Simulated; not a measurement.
C₁₅H₂₁LaO₃S₃⁻, that is fac-La(sacac)3 with one electron more. Total charge -1; doublet. Geometry PBE-D4/def2-SVP, that of the neutral singlet; atoms count from 1.

```xyz
43

La   -0.070   -0.150    0.047
S    -1.043    2.212   -1.421
C    -2.470    1.936   -2.328
C    -2.891    3.112   -3.185
C    -3.285    0.790   -2.373
C    -3.150   -0.430   -1.665
C    -4.200   -1.504   -1.837
O    -2.192   -0.703   -0.861
H    -3.864    2.941   -3.686
H    -2.954    4.033   -2.571
H    -2.121    3.309   -3.959
H    -4.167    0.855   -3.028
H    -4.987   -1.229   -2.563
H    -4.670   -1.716   -0.854
H    -3.713   -2.446   -2.163
S     1.192    2.104    1.465
C     0.803    2.193    3.130
C     1.345    3.425    3.824
C     0.069    1.288    3.920
C    -0.524    0.056    3.548
C    -1.220   -0.777    4.600
O    -0.513   -0.429    2.363
H     1.161    3.410    4.916
H     2.434    3.523    3.639
H     0.876    4.335    3.396
H    -0.040    1.558    4.981
H    -1.218   -0.303    5.599
H    -0.726   -1.768    4.667
H    -2.267   -0.967    4.286
S     2.203    0.560   -1.684
C     3.311   -0.719   -1.950
C     4.543   -0.315   -2.732
C     3.222   -2.067   -1.552
C     2.185   -2.722   -0.844
C     2.293   -4.207   -0.580
O     1.129   -2.148   -0.402
H     5.191   -1.179   -2.975
H     4.252    0.199   -3.670
H     5.134    0.421   -2.148
H     4.061   -2.711   -1.855
H     3.228   -4.650   -0.970
H     1.426   -4.724   -1.040
H     2.228   -4.392    0.512
```

In the def2 sets La takes a core potential; there is no spin–orbit coupling. Single mean-field runs in def2-TZVP are fitted with def2-universal-jkfit. The highest occupied level of the charge -1 doublet lies above zero (up to 0.16 eV). By energy differences its removal costs 0.96 eV (vertical, to the charge 0 singlet, at PBE0-D4/def2-TZVP); self-interaction error and the lack of diffuse functions both raise the level.

Question: Estimate the Mulliken populations of the heavy atoms from the PBE0/def2-TZVP orbitals of the program.

Answer: 
| atom | charge (e) | spin (α − β) | d electrons |
| --- | --- | --- | --- |
| La1 | 1.23 | 0.05 | 1.16 |
| S2 | -0.40 | 0.01 | – |
| C3 | 0.19 | 0.16 | – |
| C4 | -0.34 | -0.01 | – |
| C5 | -0.39 | -0.06 | – |
| C6 | 0.40 | 0.12 | – |
| C7 | -0.38 | -0.01 | – |
| O8 | -0.54 | 0.03 | – |
| S16 | -0.40 | 0.03 | – |
| C17 | 0.18 | 0.14 | – |
| C18 | -0.34 | -0.01 | – |
| C19 | -0.39 | -0.06 | – |
| C20 | 0.40 | 0.12 | – |
| C21 | -0.38 | -0.01 | – |
| O22 | -0.54 | 0.02 | – |
| S30 | -0.44 | 0.01 | – |
| C31 | 0.18 | 0.25 | – |
| C32 | -0.35 | -0.02 | – |
| C33 | -0.39 | -0.10 | – |
| C34 | 0.39 | 0.21 | – |
| C35 | -0.38 | -0.02 | – |
| O36 | -0.55 | 0.04 | – |
Mulliken values and Mayer orders depend strongly on the basis.

Question: Where does the spin sit?

Answer: Summed by element: La 0.05, S 0.05, C 0.68, O 0.09, H 0.13, of 1 unpaired in all. Largest on single atoms: C31 0.25, C34 0.21, C3 0.16.

Question: And the Mayer bond orders between bonded heavy atoms (over 0.3)?

Answer: La1–S2 0.50 (2.95 Å); La1–O8 0.44 (2.37 Å); La1–S16 0.49 (2.95 Å); La1–O22 0.45 (2.37 Å); La1–S30 0.54 (2.94 Å); La1–O36 0.48 (2.37 Å); S2–C3 1.37 (1.71 Å); C3–C4 0.94 (1.51 Å); C3–C5 1.40 (1.41 Å); C5–C6 1.40 (1.42 Å); C6–C7 0.98 (1.51 Å); C6–O8 1.33 (1.28 Å); S16–C17 1.37 (1.71 Å); C17–C18 0.94 (1.51 Å); C17–C19 1.41 (1.41 Å); C19–C20 1.39 (1.42 Å); C20–C21 0.98 (1.51 Å); C20–O22 1.34 (1.28 Å); S30–C31 1.30 (1.71 Å); C31–C32 0.95 (1.51 Å); C31–C33 1.40 (1.41 Å); C33–C34 1.41 (1.42 Å); C34–C35 0.98 (1.51 Å); C34–O36 1.29 (1.28 Å).
